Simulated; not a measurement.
Mg III, 10 electrons, occupied as [Ne].

Method: non-relativistic Kohn-Sham, PBE, spin-polarised, spherical densities, point nucleus; computed with a radial shooting solver on a logarithmic mesh with Libxc functionals.

Energy parts (hartree):
part                      energy
total                 -199.11174
kinetic                198.77682
electron-nucleus      -469.74539
Hartree                 87.77877
exchange-correlation   -15.92193

Orbitals (lengths in bohr, moments of r in powers of bohr; r(90%) holds 90 % of the orbital's charge):
| orbital | occ. | eigenvalue (hartree) | r(90%) |
|---|---|---|---|
| 1s | 2 | -46.95527 | 0.234 |
| 2s | 2 | -3.66183 | 1.11 |
| 2p | 6 | -2.45183 | 1.17 |

The highest occupied level is 2p at -66.718 eV. The density falls to 0.001 e/bohr^3 at r = 2.22 bohr. Summed over all electrons, <r^2> = 4.806 bohr^2, which gives a Langevin (diamagnetic) susceptibility term of -3.81 x 10^-6 cm^3/mol. Virial ratio -V/T = 2.00168. For comparison, the ionisation energy in NIST's Atomic Spectra Database is 80.144 eV (measured). In exact Kohn-Sham theory the highest level is minus the ionisation energy, but local and semilocal functionals leave it too shallow, through self-interaction and a potential that decays too fast; potentials with the right tail come closer.

The calculation behind this took 0.12 s (wall time) on one thread of Arm Neoverse N1. The host was shared, so the time is rough.
